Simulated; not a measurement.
Input:

Input:
```yaml
crystal:
  periodic: [false, false, false]
  atoms:
    - {symbol: C, position_ang: [2.07304060, -0.33808112, 0.25238807]}
    - {symbol: C, position_ang: [0.60253366, -0.33482711, 0.08761830]}
    - {symbol: C, position_ang: [-0.39495890, 0.52994390, -0.07614989]}
    - {symbol: F, position_ang: [-0.56437877, 1.82894377, -0.17342072]}
    - {symbol: O, position_ang: [-1.48254278, -0.28832247, -0.14853914]}
    - {symbol: C, position_ang: [-0.48759414, -1.38738393, 0.02906850]}
    - {symbol: H, position_ang: [2.37485513, -0.79060317, 1.20145341]}
    - {symbol: H, position_ang: [2.45873052, 0.68165878, 0.23407819]}
    - {symbol: H, position_ang: [2.57045911, -0.89596726, -0.54631782]}
    - {symbol: H, position_ang: [-0.71143745, -1.92946816, 0.94672183]}
    - {symbol: H, position_ang: [-0.51098341, -2.03744479, -0.84438590]}
basis:
  gaussian:
    orbitals: def2-TZVPD
hamiltonian:
  xc: {name: PBE-QIDH}
magnetization: {spin_polarized: false}
correlation: {electrons: outside_noble_gas}
```

Task: Predict the final energy.

Result: -330.15297 Eh (PBE-QIDH/def2-TZVPD). The basis has 273 functions. The run takes around 24 core-seconds (rough).
